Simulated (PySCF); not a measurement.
This PySCF input asks for the NMR shieldings of SMILES c1nc(C)c([Se][SiH3])nn1, C4H7N3SeSi; the geometry comes from GFN2-xTB.

```python
import basis_set_exchange as bse
import numpy as np
from pyscf import gto, dft
from pyscf.prop import nmr

atoms = """
C    -1.202278    2.156514   -0.661499
C    -1.100145    0.737172   -0.245417
N    -2.188746    0.024506   -0.066959
C    -2.026366   -1.249567    0.301984
N    -0.878929   -1.851187    0.495620
N     0.216387   -1.159016    0.327478
C     0.156514    0.113414   -0.030667
Se    1.824579    0.921908   -0.203964
Si    2.755259   -1.131829    0.411731
H    -2.244405    2.443758   -0.762856
H    -0.707330    2.789023    0.076674
H    -0.680834    2.296023   -1.609426
H    -2.921679   -1.834949    0.452586
H     4.178874   -0.771650    0.361032
H     2.360712   -1.392256    1.785206
H     2.450789   -2.082920   -0.642934
"""
names = dict.fromkeys(["C", "N", "Se", "Si", "H"], "pcSseg-1")
basis = {el: gto.basis.parse(bse.get_basis(n, elements=[el], fmt="nwchem")) for el, n in names.items()}
mol = gto.M(atom=atoms, basis=basis, charge=0, verbose=0)
mf = dft.RKS(mol, xc="PBE0")
mf.grids.level = 2
mf.grids.alignment = dft.numint.BLKSIZE   # the property module wants whole blocks of grid points
mf.conv_tol = 1e-9
mf.kernel()

calc = nmr.RKS(mf)   # GIAO
C = mf.mo_coeff
Co = C[:, mf.mo_occ > 0]
resp = mf.gen_response(singlet=True, hermi=2)
def vind(x):   # induced exchange potential for any number of trial vectors
    d = np.einsum("pi,xij,qj->xpq", C, 2 * x.reshape(-1, C.shape[1], Co.shape[1]), Co, optimize=True)
    return np.einsum("xpq,pi,qj->xij", resp(d - d.transpose(0, 2, 1)), C, Co, optimize=True).ravel()
mo1, _ = nmr.rhf.solve_mo1(calc, with_cphf=vind)
sigma = calc.kernel(mo1)
for i, s in enumerate(sigma):   # ppm
    print("%2d %-2s %9.2f" % (i, mol.atom_pure_symbol(i), np.trace(s) / 3))
```

Problem. What does it print?

Solution. 
```
 0 C     161.22
 1 C      21.02
 2 N     -63.44
 3 C      28.02
 4 N    -145.80
 5 N    -172.90
 6 C       7.92
 7 Se   1761.03
 8 Si    420.68
 9 H      28.92
10 H      29.04
11 H      29.05
12 H      22.23
13 H      27.05
14 H      26.77
15 H      26.75
```

These numbers come from an equivalent density-fitted implementation of the same equations, which agrees with the script to about 0.01 ppm for H and up to a few tenths of a ppm for heavy atoms, so last digits may differ.

Relativistic effects, spin–orbit coupling among them, are left out; they matter for Se and for the light atoms bonded to it.

Size and cost of the density-fitted run: 219 basis functions, 91 s wall time on 1 thread of an Arm Neoverse N1, shared host; peak memory 1.1 GiB.
